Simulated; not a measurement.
The numbers below are computed, except where a source is named.
Am+, 94 electrons, occupied as [Rn] 5f7 7f1 (not the ground configuration). Code: a radial shooting solver on a logarithmic mesh with Libxc functionals. Model: scalar-relativistic Kohn-Sham, LDA (Slater exchange, Perdew-Wang correlation), spin-polarised, spherical densities, point nucleus; open shells are filled with parallel spins first (spin-orbit coupling, left out, can overturn this in heavy ions). Some entries of the table are withheld. Estimate them.

orbital  occ.  eigenvalue (hartree)  <r^2> (bohr^2)  r(max) (bohr)
1s down     1             -4614.968       0.0002383       0.007647
1s up       1             -4614.968       0.0002383       0.007647
2s up       1             -873.9189        0.003547        0.04591
2s down     1             -873.9175        0.003547        0.04591
2p up       3             -717.1422        0.003233        0.03963
2p down     3             -717.1409        0.003233        0.03963
3s up       1             -223.1773         0.02274         0.1303
3s down     1             -223.1514         0.02274         0.1302
3p up       3             -180.0371         0.02473         0.1339
3p down     3             -180.0102         0.02473         0.1339
3d up       5             -144.5976         0.02064         0.1096
3d down     5             -144.5759         0.02064         0.1096
4s up       1             -58.16188          0.1043         0.2895
4s down     1             -58.14252          0.1043         0.2895
4p up       3             -44.09812          0.1229         0.3112
4p down     3             -44.08022          0.1229         0.3112
4d up       5             -30.64415          0.1335         0.3139
4d down     5             -30.62452          0.1335         0.3140
4f up       7             -16.60795          0.1302         0.2705
4f down     7             -16.58044          0.1300         0.2706
5s up       1             -13.41528          0.4380         0.5962
5s down     1             -13.32841          0.4361         0.5954
5p up       3              -8.99479          0.5617         0.6649
5p down     3              -8.88497          0.5586         0.6636
5d up       5              -4.53965          0.7749         0.7482
5d down     5              -4.40891          0.7708         0.7457
6s up       1                   (1)           2.127          1.262
6s down     1                   (2)           2.170          1.266
6p up       3              -1.29913           3.330          1.522
6p down     3              -1.20123           3.473          1.538
5f up       7                   (3)           2.117            (4)
5f down     0                   (5)           2.402            (6)
7f up       1              -0.06746           247.7          15.83
7f down     0              -0.06045           263.7          16.44

Answer. 
(1) 6s up eigenvalue (hartree): -2.34174
(2) 6s down eigenvalue (hartree): -2.21308
(3) 5f up eigenvalue (hartree): -0.55702
(4) 5f up r(max) (bohr): 0.9599
(5) 5f down eigenvalue (hartree): -0.42956
(6) 5f down r(max) (bohr): 0.9595

Time and hardware: the run behind this needed 0.52 s on one thread (processor not recorded).
